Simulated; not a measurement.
Results of a calculation; reference values are marked as such.
Correlation energies from several functionals, in hartree. Species: Al+ [Ne] 3s2; Cs4+ [Kr] 4d10 5s2 5p3; He [He]. Level of theory: non-relativistic Kohn-Sham, r2SCAN, spin-polarised, spherical densities, point nucleus; meta-GGA in the generalised Kohn-Sham scheme (a radial shooting solver on a logarithmic mesh with Libxc functionals). Every spin shell is full or empty, so the densities are truly spherical. Functionals are evaluated on that one density, not self-consistently.

[
 {"functional": "PW92", "Al+": "-0.93086", "Cs4+": "-5.0572", "He": "-0.11213"},
 {"functional": "VWN5", "Al+": "-0.93526", "Cs4+": "-5.0796", "He": "-0.11253"},
 {"functional": "PZ", "Al+": "-0.92845", "Cs4+": "-5.0541", "He": "-0.11194"},
 {"functional": "Wigner", "Al+": "-0.61579", "Cs4+": "-2.6848", "He": "-0.095725"},
 {"functional": "PBEsol", "Al+": "-0.50117", "Cs4+": "-3.1785", "He": "-0.052005"},
 {"functional": "LYP", "Al+": "-0.48111", "Cs4+": "-2.6438", "He": "-0.043754"},
 {"functional": "P86", "Al+": "-0.48134", "Cs4+": "-3.1902", "He": "-0.043333"},
 {"functional": "PW91", "Al+": "-0.46683", "Cs4+": "-3.0433", "He": "-0.045349"},
 {"functional": "TPSS", "Al+": "-0.42829", "Cs4+": "-2.8105", "He": "-0.042621"},
 {"functional": "SCAN", "Al+": "-0.42551", "Cs4+": "-2.8040", "He": "-0.037809"},
 {"functional": "r2SCAN", "Al+": "-0.42889", "Cs4+": "-2.8213", "He": "-0.037809"},
 {"functional": "B95", "Al+": "-0.49552", "Cs4+": "-3.4707", "He": "-0.041849"}
]

Time and hardware: 3 timed runs behind this took 0.06 to 0.16 s of wall time each, on one thread (processor not recorded).
